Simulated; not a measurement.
`O/C=[C](\[AlH2])[SiH3]` + `B[SiH2]BO` → `B[SiH2][B](O)[AlH2]` + `O/C=C/[SiH3]`  (formal exchange of groups at the Al–C bond)

Calculated with an electronic-structure code (gas phase, PBE0-D4/def2-TZVP geometries, no zero-point term in ΔE). CBS: MP2 limit from def2 TZ/QZ plus the TZ coupled-cluster correction, frozen cores. Double bonds are as drawn, so ΔE can hold a change between cis and trans. Functionals use def2-TZVPP. B3LYP here is the variant with VWN-RPA as its local correlation; programs differ in this. Each species was taken in one conformer, which may not be the lowest.

Q: Is it downhill or uphill in electronic energy at CCSD(T)/CBS, and by how much? (Estimate.)

A: The calculation gave: Uphill: ΔE = +74.1 kJ/mol.

Q: What do these levels give: B2PLYP, PBE0, B3LYP, HF/def2-TZVPP, CCSD(T)/def2-TZVPP, HF/def2-QZVPP? (Estimate.)

A: the program gave: B2PLYP 76.8, PBE0 58.6, B3LYP 69.0, HF/def2-TZVPP 98.0, CCSD(T)/def2-TZVPP 75.2, HF/def2-QZVPP 98.3 kJ/mol.

Largest T1 diagnostic among the species: 0.020, so the coupled-cluster value is less sure than usual.

In def2-TZVPP, CCSD(T) changes the Hartree–Fock value by −22.7 kJ/mol (the triples alone add −3.3 kJ/mol) and MP2 changes it by −10.0 kJ/mol. From PBE to PBE0 (25 % exact exchange), in def2-TZVPP and without D4, ΔE moves by +12.2 kJ/mol.

Wall-clock times of runs on species here (10 to 12 atoms): PBE0-D4/def2-TZVPP single point (4 runs), 1.2 to 2.8 s each; CCSD(T)/def2-TZVPP single point (4 runs), 28 s to 2.1 min each. They ran on 2 to 4 threads of various AMD EPYC, Arm Neoverse and Intel Xeon processors. The hosts were shared with other jobs. The program was a development build.
